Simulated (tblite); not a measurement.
A geometry optimisation, step by step.

Species: C₃H₄BF₃O.
Atom-mapped SMILES: `[CH2:1]=[CH:2][BH:3][O:4][C:5]([F:6])([F:7])[F:8]` (hydrogens: H9, H10 on C1; H11 on C2; H12 on B3)

Computed with GFN2-xTB (tblite), gas phase: L-BFGS steps from a force-field or distance-geometry start until the largest atomic force falls under 0.01 eV/Å. 6 of its 100 geometries are shown.

Step 0: E = -760.5145 eV, largest atomic force 3.319 eV/Å
```
atom  x, y, z in Å  |  force x, y, z in eV/Å
C1      2.387   -0.219    0.331   -2.144   0.577   0.122
C2      1.515    0.184   -0.618    0.274  -0.038   0.123
B3      0.008    0.394   -0.231    0.022  -1.925   0.323
O4     -1.060   -0.423   -0.813   -0.962   2.520   1.934
C5     -2.214   -0.128   -0.071    1.622  -1.274  -0.848
F6     -2.535    1.201   -0.191   -0.027  -1.915   0.506
F7     -1.918   -0.467    1.237   -1.425   0.632  -1.142
F8     -3.272   -0.908   -0.444    1.366   1.371   0.459
H9      1.977   -0.377    1.349    0.599   0.072  -0.743
H10     3.414   -0.387    0.171    0.691  -0.216  -0.186
H11     1.865    0.351   -1.640   -0.014  -0.178   0.326
H12    -0.167    0.779    0.894   -0.003   0.373  -0.873
```

Step 20: E = -761.4215 eV, largest atomic force 0.324 eV/Å
```
atom  x, y, z in Å  |  force x, y, z in eV/Å
C1      2.479   -0.211    0.284    0.046  -0.132   0.054
C2      1.486    0.097   -0.549    0.023  -0.066   0.019
B3      0.069    0.406    0.017    0.121   0.009  -0.073
O4     -1.020   -0.190   -0.555   -0.024  -0.121  -0.300
C5     -2.254   -0.140   -0.097    0.241  -0.085  -0.024
F6     -2.780    1.091   -0.116   -0.072   0.007  -0.009
F7     -2.344   -0.573    1.165   -0.119   0.022   0.232
F8     -3.064   -0.926   -0.811    0.105   0.161  -0.038
H9      2.302   -0.289    1.351    0.103   0.147  -0.184
H10     3.480   -0.463   -0.044   -0.175   0.028  -0.014
H11     1.692    0.090   -1.617   -0.097   0.011   0.177
H12    -0.043    1.107    0.947   -0.151   0.019   0.159
```

Step 40: E = -761.5049 eV, largest atomic force 0.246 eV/Å
```
atom  x, y, z in Å  |  force x, y, z in eV/Å
C1      2.556   -0.105    0.238    0.069   0.092   0.021
C2      1.433   -0.008   -0.472    0.167  -0.164   0.076
B3      0.070    0.272    0.182   -0.134  -0.037  -0.048
O4     -0.999   -0.189   -0.545   -0.063   0.053  -0.030
C5     -2.250   -0.087   -0.168   -0.086   0.055   0.094
F6     -2.708    1.177   -0.179   -0.002  -0.008  -0.052
F7     -2.478   -0.534    1.079   -0.039  -0.063  -0.024
F8     -3.046   -0.787   -0.978    0.024   0.037   0.055
H9      2.534    0.085    1.302    0.109   0.000  -0.101
H10     3.518   -0.368   -0.183   -0.137   0.003   0.007
H11     1.438   -0.244   -1.528    0.168   0.025  -0.042
H12    -0.066    0.785    1.225   -0.075   0.008   0.043
```

Step 59: E = -761.5377 eV, largest atomic force 0.025 eV/Å
```
atom  x, y, z in Å  |  force x, y, z in eV/Å
C1      2.596    0.004    0.217    0.011  -0.009   0.006
C2      1.437   -0.148   -0.422   -0.014   0.002   0.009
B3      0.057    0.089    0.232   -0.017  -0.013   0.012
O4     -1.033   -0.179   -0.558   -0.014  -0.004   0.000
C5     -2.283   -0.019   -0.190   -0.005  -0.017  -0.003
F6     -2.670    1.267   -0.193    0.012  -0.004   0.006
F7     -2.564   -0.482    1.039    0.010   0.000   0.000
F8     -3.103   -0.661   -1.025    0.010   0.019  -0.006
H9      2.634    0.310    1.251   -0.007   0.004  -0.024
H10     3.547   -0.176   -0.260    0.018   0.005   0.006
H11     1.467   -0.465   -1.457   -0.002   0.002   0.000
H12    -0.083    0.458    1.338   -0.002   0.015  -0.005
```

Step 79: E = -761.5399 eV, largest atomic force 0.024 eV/Å
```
atom  x, y, z in Å  |  force x, y, z in eV/Å
C1      2.597    0.026    0.208    0.003  -0.001   0.003
C2      1.433   -0.183   -0.407   -0.005   0.002  -0.006
B3      0.054    0.066    0.244   -0.007   0.002  -0.007
O4     -1.033   -0.237   -0.539   -0.008   0.015  -0.017
C5     -2.280   -0.026   -0.189   -0.005   0.004   0.000
F6     -2.596    1.279   -0.131    0.003  -0.005   0.016
F7     -2.609   -0.535    1.010    0.004  -0.004  -0.007
F8     -3.115   -0.575   -1.072    0.001  -0.008   0.004
H9      2.637    0.375    1.227    0.005   0.005  -0.004
H10     3.546   -0.144   -0.275    0.007  -0.004   0.011
H11     1.459   -0.537   -1.431   -0.002  -0.009   0.010
H12    -0.092    0.492    1.328    0.004   0.001  -0.003
```

Step 99: E = -761.5431 eV, largest atomic force 0.005 eV/Å
```
atom  x, y, z in Å  |  force x, y, z in eV/Å
C1      2.594    0.040    0.205   -0.001  -0.001   0.000
C2      1.434   -0.219   -0.399    0.005   0.001   0.000
B3      0.053    0.101    0.214    0.002  -0.001  -0.001
O4     -1.036   -0.237   -0.552   -0.001   0.003   0.000
C5     -2.279   -0.035   -0.182    0.000   0.000   0.001
F6     -2.571    1.258    0.042    0.001   0.003  -0.001
F7     -2.617   -0.683    0.945   -0.002  -0.003   0.000
F8     -3.124   -0.453   -1.125    0.000  -0.002   0.001
H9      2.628    0.500    1.180   -0.003   0.000   0.000
H10     3.547   -0.192   -0.242    0.001   0.000  -0.002
H11     1.466   -0.682   -1.378   -0.001   0.001   0.002
H12    -0.093    0.602    1.266   -0.001   0.000   0.000
```

Q: Summarise the path.

A: The energy falls by 1.0286 eV from step 0 to step 99; nine tenths of that is first reached at step 22. It falls at every step. The largest force goes from 3.319 to 0.005 eV/Å. Among the bonds B3–O4 changes most (a near tie, within 0.001 Å, with another), from 1.465 to 1.374 Å; the atoms move by 0.644 Å rms after alignment.

What follows is the cost of the whole relaxation. On one thread, Arm Neoverse N1 (aarch64), no GPU (shared host), this took 0.73 s of wall time.
